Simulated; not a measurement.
Consider the formal exchange of groups at a C–O bond: `C[O][Al]([NH2])[SiH3]` + `F[SiH]1[SiH2]S1` → `C[Si]1(F)[SiH2]S1` + `[NH2][Al]([OH])[SiH3]`.

Program: an electronic-structure code. Geometries: PBE0-D4/def2-TZVP. ΔE: electronic, gas phase. CBS: MP2 limit from def2 TZ/QZ plus the TZ coupled-cluster correction, frozen cores. Functionals use def2-TZVPP. B3LYP here is the variant with VWN-RPA as its local correlation; programs differ in this. One conformer a species, not always the lowest.

```tsv
level	ΔE (kJ/mol)	difference from CCSD(T)/CBS
PBE-D4	-112.1	4.0
r2SCAN-D4	-115.1	1.0
PBE0-D4	-113.7	2.4
B3LYP-D4	-107.1	9.0
ωB97X-V	-108.2	7.9
ωB97M-V	-114.0	2.1
B2PLYP	-109.8	6.3
PBE	-110.5	5.6
r2SCAN	-114.9	1.2
PBE0	-112.3	3.8
B3LYP	-104.5	11.6
HF/def2-TZVPP	-96.6	19.5
MP2/def2-TZVPP	-120.6	-4.5
SCS-MP2/def2-TZVPP	-111.4	4.7
CCSD/def2-TZVPP	-110.6	5.5
CCSD(T)/def2-TZVPP	-112.3	3.8
HF/def2-QZVPP	-96.3	19.8
MP2/def2-QZVPP	-122.7	-6.6
SCS-MP2/def2-QZVPP	-113.7	2.4
HF/CBS(def2)	-96.2	19.9
MP2/CBS(def2)	-124.4	-8.3
CCSD/CBS(def2)	-114.4	1.7
CCSD(T)/CBS	-116.1	0
```

Largest T1 diagnostic among the species: 0.014.

In def2-TZVPP, CCSD(T) changes the Hartree–Fock value by −15.7 kJ/mol (the triples alone add −1.7 kJ/mol) and MP2 changes it by −24.0 kJ/mol.

CCSD(T)/CBS has its own doubt, a few kJ/mol and more with outer-core shells, so smaller differences from it don't rank the levels.

Wall-clock times of runs on species here (7 to 13 atoms): PBE-D4/def2-TZVPP single point (4 runs), 2.3 to 3.8 s each on 2 to 4 threads; PBE0-D4/def2-TZVP vibrational analysis (2 runs), 83 s to 2.8 min each on 2 threads. They ran on various Arm Neoverse and Intel Xeon processors. The hosts were shared, and the program was a development build.
